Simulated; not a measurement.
C₆H₁₀MnO₆, relaxed as a doublet with UKS r2SCAN-D4/def2-SVP, starting from the r2SCAN-D4/def2-SVP geometry of the neutral sextet. Force threshold 0.03 eV/Å.

The charge 0 doublet is spin-contaminated (final ⟨S²⟩ up to 1.50, 0.75 for a pure state). In the doublet geometry the species has come apart into loosely held pieces. The name describes the sextet; other states may take another shape. At r2SCAN-D4/def2-SVP a sextet of charge 0 lies 1.61 eV below the doublet, each at its own geometry.

Start:

Cartesian coordinates in Å:
```
Mn -0.5675 0.1303 -0.1154
O 1.5368 1.2553 2.1004
H 1.6396 1.6704 1.2177
H 1.6400 0.3129 1.8618
O -1.0232 1.2660 1.6596
H -0.0865 1.3573 2.0321
H -1.5297 0.7680 2.3160
O 0.8756 -1.1280 0.7727
C 0.7083 -2.3334 1.1445
C -0.4950 -3.0487 1.1692
C -1.7473 -2.4959 0.8243
O -1.9732 -1.3252 0.4188
H 1.6154 -2.8705 1.4958
H -0.4685 -4.0855 1.5131
H -2.6303 -3.1653 0.9345
O 0.9250 1.6131 -0.5136
C 1.1464 2.1907 -1.6219
C 0.4618 1.9816 -2.8268
C -0.6052 1.0744 -2.9748
O -1.0997 0.3295 -2.0841
H 1.9680 2.9387 -1.6367
H 0.7725 2.5583 -3.7011
H -1.0631 1.0059 -3.9861
```

```json
{"step": "1", "energy (eV)": "-49961.6140", "largest force component (eV/Å)": "0.960", "SCF passes": "105"}
{"step": "2", "energy (eV)": "-49961.7835", "largest force component (eV/Å)": "0.978", "SCF passes": "111"}
{"step": "3", "energy (eV)": "-49961.9613", "largest force component (eV/Å)": "0.634", "SCF passes": "104"}
{"step": "4", "energy (eV)": "-49961.9704", "largest force component (eV/Å)": "0.577", "SCF passes": "80"}
{"step": "5", "energy (eV)": "-49962.0256", "largest force component (eV/Å)": "0.683", "SCF passes": "74"}
{"step": "6", "energy (eV)": "-49962.0629", "largest force component (eV/Å)": "0.596", "SCF passes": "90"}
{"step": "7", "energy (eV)": "-49962.1254", "largest force component (eV/Å)": "0.549", "SCF passes": "116"}
{"step": "8", "energy (eV)": "-49962.1498", "largest force component (eV/Å)": "0.625", "SCF passes": "109"}
{"step": "9 (rejected)", "energy (eV)": "-49962.1338", "largest force component (eV/Å)": "0.551", "SCF passes": "86"}
{"step": "10", "energy (eV)": "-49962.1731", "largest force component (eV/Å)": "0.122", "SCF passes": "68"}
{"step": "11", "energy (eV)": "-49962.1833", "largest force component (eV/Å)": "0.063", "SCF passes": "70"}
{"step": "12", "energy (eV)": "-49962.1897", "largest force component (eV/Å)": "0.172", "SCF passes": "76"}
{"step": "13", "energy (eV)": "-49962.1922", "largest force component (eV/Å)": "0.096", "SCF passes": "60"}
{"step": "14", "energy (eV)": "-49962.1943", "largest force component (eV/Å)": "0.062", "SCF passes": "51"}
{"step": "15", "energy (eV)": "-49962.1950", "largest force component (eV/Å)": "0.030", "SCF passes": "66"}
```

Force components are those of the run's own axes.

End:

```xyz
23

Mn   -0.791    0.377    0.075
O     1.718    1.250    2.061
H     1.595    1.921    1.365
H     1.745    0.436    1.513
O    -0.839    1.018    1.998
H     0.136    1.143    2.253
H    -1.221    0.366    2.601
O     0.771   -0.760    0.407
C     0.632   -2.012    0.668
C    -0.573   -2.718    0.749
C    -1.852   -2.136    0.662
O    -2.104   -0.898    0.472
H     1.569   -2.569    0.856
H    -0.518   -3.790    0.955
H    -2.732   -2.789    0.811
O     0.345    1.900   -0.262
C     0.848    2.194   -1.405
C     0.566    1.557   -2.616
C    -0.344    0.493   -2.724
O    -0.962   -0.073   -1.765
H     1.540    3.057   -1.416
H     1.037    1.936   -3.526
H    -0.567    0.098   -3.733
```

By distances, no bond broke or formed. The bond that changes most is Mn1–O12, from 2.09 to 1.87 Å (atoms count from 1).

No frequencies were taken in this run, so the end may be a saddle point.

Hardware: 8 threads of Arm Neoverse V1 on a shared host. Wall time 4.8 min, peak host memory 1.4 GiB.
